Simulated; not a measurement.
`FC[SiH2][SiH2]F` → `FC[SiH2]F` + `[SiH2]` at 298.15 K and 1 bar (silylene formation by 1,1-elimination).

Calculated with an electronic-structure code (gas phase, PBE0-D4/def2-TZVP geometries, no zero-point term in ΔE). CCSD(T)/CBS adds triple-zeta CCSD(T) − MP2 to the extrapolated MP2 energy (def2 sets, frozen cores). This one scheme is used for every species. Each species was taken in one conformer, which may not be the lowest.

```json
{"species": "`FC[SiH2][SiH2]F`", "CCSD(T)/CBS energy (Eh)": "-819.44343", "H − E (kJ/mol)": "198.8", "S (J/(mol·K))": "373.8"}
{"species": "`FC[SiH2]F`", "CCSD(T)/CBS energy (Eh)": "-529.16787", "H − E (kJ/mol)": "146.7", "S (J/(mol·K))": "309.2"}
{"species": "`[SiH2]`", "CCSD(T)/CBS energy (Eh)": "-290.19011", "H − E (kJ/mol)": "40.6", "S (J/(mol·K))": "207.5"}
```

H − E and S are ideal-gas, rigid-rotor, harmonic terms from PBE0-D4/def2-TZVP, for one conformer and one mirror image of each species. 1 Eh = 2625.50 kJ/mol, R = 8.31446 J/(mol·K).

**Question.** By hand: ΔE, ΔH, ΔS and ΔG.

**Answer.** ΔE = (-529.16787) + (-290.19011) − (-819.44343) = 0.08545 Eh = 224.3 kJ/mol. Δ(H − E) = 146.7 + 40.6 − 198.8 = -11.5, so ΔH = 212.8 kJ/mol. ΔS = 309.2 + 207.5 − 373.8 = 142.9 J/(mol·K). ΔG = 212.8 − 298.15 × (142.9)/1000 = 170.2 kJ/mol.

**Question.** By hand: the equilibrium constant, and the temperature at which ΔG would vanish if ΔH and ΔS stayed fixed.

**Answer.** log₁₀ K = −ΔG/(RT ln 10) = -29.8. ΔG = 0 at ΔH/ΔS = 1489 K.

The number of gas molecules changes by +1, which sets the sign of ΔS. A doubt of 5 kJ/mol in ΔE shifts log₁₀ K by 0.9 here. Other conformers and mirror images would add mixing entropy, several J/(mol·K) or more a flexible species. Modes under 60 cm⁻¹, often nearly free rotors, make the harmonic entropy too high. These are equilibria of isolated gas molecules and say nothing of rates. Largest T1 diagnostic: 0.014 (customary marks: 0.02 for closed shells, 0.045 for open ones).

Wall times of runs on species here (3 to 11 atoms): PBE0-D4/def2-TZVP relaxation (3 runs), 1.3 to 61 s each; PBE0-D4/def2-TZVP vibrational analysis (3 runs), 0.9 s to 3.8 min each. They ran on 2 to 4 threads of Arm Neoverse N1 or Arm Neoverse V1 (where recorded). Some hosts were shared, and the program was a development build.
